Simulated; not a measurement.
Results of a calculation; reference values are marked as such.
Kinetic energies: the exact non-interacting value of the Kohn-Sham orbitals and orbital-free approximations, in hartree. Species: Mn [Ar] 3d5 4s2; Am [Rn] 5f7 7s2; Lu2+ [Xe] 4f14 6s1; Sb3+ [Kr] 4d10 5s2; Zn12+ [Ar]. Code: a radial shooting solver on a logarithmic mesh with Libxc functionals. Model: non-relativistic Kohn-Sham, PBE, spin-polarised, spherical densities, point nucleus. Every spin shell is full or empty, so the densities are truly spherical. Functionals are evaluated on that one density, not self-consistently.

functional         Mn       Am     Lu2+     Sb3+    Zn12+
exact         1149.84  27694.9  13851.1  6311.25  1717.27
Thomas-Fermi   1073.7    26490    13178   5979.3   1601.4
TF + vW/5      1194.9    28340    14200   6500.7   1779.9
LC94           1149.7    27707    13845   6315.9   1713.3
APBEK          1150.8    27712    13849   6319.2   1714.9
revAPBEK       1154.0    27746    13870   6330.3   1719.5
Perdew 92      1141.1    27520    13747   6269.5   1700.8
Thakkar        1145.4    27470    13740   6275.1   1706.6
Pearson        1134.5    27480    13722   6253.9   1690.9
LKT            1442.3    31830    16152   7514.2   2144.1
PG1            1383.0    30913    15646   7256.2   2057.2
Ernzerhof      1146.1    27570    13777   6286.3   1708.8

Timing: 5 timed runs behind this took 0.11 to 0.31 s of wall time each (median 0.19 s), on one thread (processor not recorded).
